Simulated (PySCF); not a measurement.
Match the calculated data to a structure.

All candidates are C8H9FO.

- Valence photoelectron: vertical ionisation energy: 8.98 eV [ΔSCF CAM-B3LYP/def2-SVPD]
- NMR, other nuclei: isotropic shieldings of nuclei other than C and H, by class: 190 (1 O), 313 (1 F) ppm [GIAO PBE0/pcSseg-1]
- UV, first state: lowest singlet excitation: 6.31 eV (196 nm, f = 0.170) [TDDFT CAM-B3LYP/def2-SVPD]
- 13C NMR: chemical shifts (computed TMS as zero) by class: 162.1 (1 C), 106.5 (1 C), 101.6 (1 C), 88.3 (1 C), 80.6 (1 C), 78.9 (1 C), 34.9 (1 C), 16.9 (1 C) ppm [GIAO PBE0/pcSseg-1]
- Dipole: 1.34 D [CAM-B3LYP/def2-SVPD]
- Triplet: lowest triplet excitation (Tamm–Dancoff): 4.07 eV [TDA CAM-B3LYP/def2-SVPD]
- Rotational structure: rotational constants A, B, C: 1.828, 1.262, 0.949 GHz [PBE0-D3(BJ)/def2-SVP]
- 1H NMR: chemical shifts (computed TMS as zero) by class: 6.62 (1 H), 5.27 (1 H), 4.56 (1 H), 4.38 (1 H), 2.70 (1 H), 2.00 (1 H), 1.37 (3 H) ppm [GIAO PBE0/pcSseg-1]
- Polarisability: 92.1 au [CAM-B3LYP/def2-SVPD]

The electronic properties come from PySCF, for the isolated species, density fitting. Levels stand in brackets. Geometry: PBE0-D3(BJ)/def2-SVP, one conformer, isolated molecule. Each NMR value is the plain mean over a class of atoms that symmetry, rotation or inversion makes alike.

Problem. Which candidate is it?
A. `CC1(c2c(F)c2=O)CCC1`
B. `C#C/C(=C/CF)OC(=C)C`
C. `C#C[C@@H]1C[C@@H](F)/C1=C\OC`
D. `C#C/C(=C\CF)OC(=C)C`
E. `C#C[C@@H](C)[C@@]1(F)C=COC1`

Solution. E. It is `C#C[C@@H](C)[C@@]1(F)C=COC1`. Numbering: `[CH:1]#[C:2][C@@H:3]([CH3:4])[C@@:5]1([F:6])[CH:7]=[CH:8][O:9][CH2:10]1`. Its formula, C8H9FO, gives 4 degrees of unsaturation: 1 ring and 3 π bonds in the structure found. 8 carbons fall into 8 classes; from least to most shielded: vinylic carbon bearing oxygen [C8] (162.1 ppm), sp3 C–F carbon [C5] (106.5 ppm), alkene CH carbon [C7] (101.6 ppm), alkyne carbon [C2] (88.3 ppm), ring sp3 carbon bound to oxygen [C10] (80.6 ppm), terminal alkyne carbon [C1] (78.9 ppm), propargylic carbon [C3] (34.9 ppm), methyl carbon [C4] (16.9 ppm). Hydrogen classes from least to most shielded: 1 H on a vinylic carbon bearing oxygen, C8 (6.62 ppm), 1 H on an alkene CH carbon, C7 (5.27 ppm), 1 H on an sp3 carbon bound to oxygen, C10 (4.56 ppm), 1 H on an sp3 carbon bound to oxygen, C10 (4.38 ppm), 1 H on a propargylic carbon, C3 (2.70 ppm), 1 H on a terminal alkyne carbon, C1 (2.00 ppm), 3 H on a methyl carbon, C4 (1.37 ppm). The other shieldings belong to: 190 ppm, cyclic ether oxygen [O9]; 313 ppm, alkyl fluorine [F6]. The first electron is taken from the HOMO, whose largest Löwdin shares are 0.34 on the alkene CH carbon, 0.27 on the cyclic ether oxygen and 0.20 on the vinylic carbon bearing oxygen. The optimised geometry has point group C1 and is an asymmetric top.

The others, at the same levels:
- `C#C/C(=C/CF)OC(=C)C` fails: its computed 13C shifts are 163.1 (1 C), 138.7 (1 C), 133.9 (1 C), 96.1 (1 C), 87.0 (1 C), 80.0 (1 C), 78.7 (1 C), 22.2 (1 C) ppm, 1H shifts are 6.00 (1 H), 5.14 (2 H), 4.45 (1 H), 4.33 (1 H), 2.90 (1 H), 1.92 (3 H) ppm and lowest singlet excitation is 5.34 eV (232 nm, f = 0.049) (against 6.31 eV).
- `CC1(c2c(F)c2=O)CCC1` fails: it has 7 carbon classes against 8; its computed 13C shifts are 155.7 (1 C), 154.4 (1 C), 144.4 (1 C), 34.9 (1 C), 32.8 (2 C), 24.4 (1 C), 17.6 (1 C) ppm, 1H shifts are 2.66 (2 H), 2.09 (1 H), 1.91 (1 H), 1.64 (2 H), 1.51 (3 H) ppm and rotational constant A is 2.065 GHz (against 1.828 GHz).
- `C#C[C@@H]1C[C@@H](F)/C1=C\OC` fails: its computed 13C shifts are 156.1 (1 C), 112.8 (1 C), 90.6 (1 C), 88.4 (1 C), 75.1 (1 C), 56.8 (1 C), 37.5 (1 C), 25.0 (1 C) ppm, 1H shifts are 6.40 (1 H), 5.68 (1 H), 3.83 (3 H), 3.61 (1 H), 2.51 (1 H), 2.32 (1 H), 2.04 (1 H) ppm and lowest singlet excitation is 5.99 eV (207 nm, f = 0.247) (against 6.31 eV).
- `C#C/C(=C\CF)OC(=C)C` fails: its computed 13C shifts are 164.1 (1 C), 141.0 (1 C), 133.6 (1 C), 94.3 (1 C), 93.3 (1 C), 80.7 (1 C), 77.1 (1 C), 22.4 (1 C) ppm, 1H shifts are 6.22 (1 H), 5.20 (2 H), 4.36 (1 H), 4.26 (1 H), 3.24 (1 H), 1.91 (3 H) ppm and lowest singlet excitation is 5.18 eV (239 nm, f = 0.050) (against 6.31 eV).

Each candidate is one conformer, not necessarily the lowest. Dipoles, sizes and rotational constants follow the conformer. The torsions of the flexible species, by atom-mapped SMILES:
- `[CH:1]#[C:2][C@@H:3]([CH3:4])[C@@:5]1([F:6])[CH:7]=[CH:8][O:9][CH2:10]1`: C2–C3–C5–F6 176°
- `[CH:1]#[C:2]/[C:3](=[CH:4]/[CH2:5][F:6])[O:7][C:8](=[CH2:9])[CH3:10]`: C3–C4–C5–F6 138°, C2–C3–O7–C8 61°, C3–O7–C8–C9 19°
- `[CH3:1][C:2]1([c:3]2[c:4]([F:5])[c:6]2=[O:7])[CH2:8][CH2:9][CH2:10]1`: C1–C2–C3–C4 -2°
- `[CH:1]#[C:2][C@@H:3]1[CH2:4][C@@H:5]([F:6])/[C:7]1=[CH:8]\[O:9][CH3:10]`: C7–C8–O9–C10 -6°
- `[CH:1]#[C:2]/[C:3](=[CH:4]\[CH2:5][F:6])[O:7][C:8](=[CH2:9])[CH3:10]`: C3–C4–C5–F6 129°, C2–C3–O7–C8 -64°, C3–O7–C8–C9 -16°

Wall time of the runs with 19 atoms in the input: PBE0/pcSseg-1 NMR shielding (5 runs), 44 to 78 s each; PBE0-D3(BJ)/def2-SVP geometry optimisation (2 runs), 3.8 to 7.6 min each; TDDFT CAM-B3LYP/def2-SVPD (4 runs), 9.4 to 13 min each. They ran on one thread of various Arm Neoverse and Intel Xeon processors (where recorded). Each time covers all that its run computed. Some hosts were shared with other jobs, which can slow a run.
